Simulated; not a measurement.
Program: an electronic-structure code.

input.yaml

```yaml
crystal:
  periodic: [false, false, false]
  atoms:
    - { symbol: B, position_ang: [-0.17234, 1.291499, -0.972964] }
    - { symbol: B, position_ang: [0.564375, -0.007951, -0.179065] }
    - { symbol: C, position_ang: [-0.204333, -0.957924, 0.808339] }
    - { symbol: F, position_ang: [1.867086, -0.263219, -0.364977] }
    - { symbol: H, position_ang: [-0.702993, 1.163362, -2.054916] }
    - { symbol: H, position_ang: [-0.26157, 2.390094, -0.469475] }
    - { symbol: H, position_ang: [-1.292732, -0.808522, 0.850885] }
    - { symbol: H, position_ang: [0.200161, -0.794927, 1.8239] }
    - { symbol: H, position_ang: [0.002356, -2.012413, 0.558275] }
basis:
  gaussian: { orbitals: def2-SVP }
hamiltonian:
  xc: pbe0
neb:
  order_check: false
  images: 5
  f_tol: 0.05
  max_iterations: 8
  final_atoms:
    - { symbol: H, position_ang: [0.00117724, -2.01297467, 0.55873993] }
    - { symbol: H, position_ang: [0.2004106, -0.79531028, 1.82403577] }
    - { symbol: H, position_ang: [-1.2923988, -0.80746433, 0.85093906] }
    - { symbol: H, position_ang: [-0.70400852, 1.16265744, -2.0544737] }
    - { symbol: H, position_ang: [-0.26042385, 2.39009355, -0.46964773] }
    - { symbol: F, position_ang: [1.86730977, -0.26236228, -0.36581096] }
    - { symbol: C, position_ang: [-0.20403323, -0.95802381, 0.80829114] }
    - { symbol: B, position_ang: [0.56446385, -0.00810546, -0.17897558] }
    - { symbol: B, position_ang: [-0.17248707, 1.29148883, -0.97309593] }
  initial_path: idpp
```

Run as:

```bash
$ dft run input.yaml --threads 1 --pin off --max-ram 2048MiB --backend cpu --events-out ev --progress --plain --runs-dir out
```

Task: What does the program answer?

Result: The program refused the input.

```
Error: 8 input errors — fix all and re-run
  1. invalid value for `neb.final_atoms`: atom 0 is H but atom 0 of crystal.atoms is B — the final endpoint must list the same atoms in the same order
  2. invalid value for `neb.final_atoms`: atom 1 is H but atom 1 of crystal.atoms is B — the final endpoint must list the same atoms in the same order
  3. invalid value for `neb.final_atoms`: atom 2 is H but atom 2 of crystal.atoms is C — the final endpoint must list the same atoms in the same order
  4. invalid value for `neb.final_atoms`: atom 3 is H but atom 3 of crystal.atoms is F — the final endpoint must list the same atoms in the same order
  5. invalid value for `neb.final_atoms`: atom 5 is F but atom 5 of crystal.atoms is H — the final endpoint must list the same atoms in the same order
  6. invalid value for `neb.final_atoms`: atom 6 is C but atom 6 of crystal.atoms is H — the final endpoint must list the same atoms in the same order
  7. invalid value for `neb.final_atoms`: atom 7 is B but atom 7 of crystal.atoms is H — the final endpoint must list the same atoms in the same order
  8. invalid value for `neb.final_atoms`: atom 8 is B but atom 8 of crystal.atoms is H — the final endpoint must list the same atoms in the same order
```

Cost: the PBE0/def2-SVP path search behind this (9 atoms in its input) lasted 0.02 s of wall time on one thread of Arm Neoverse V2. The host was shared with other jobs. The program was a development build.
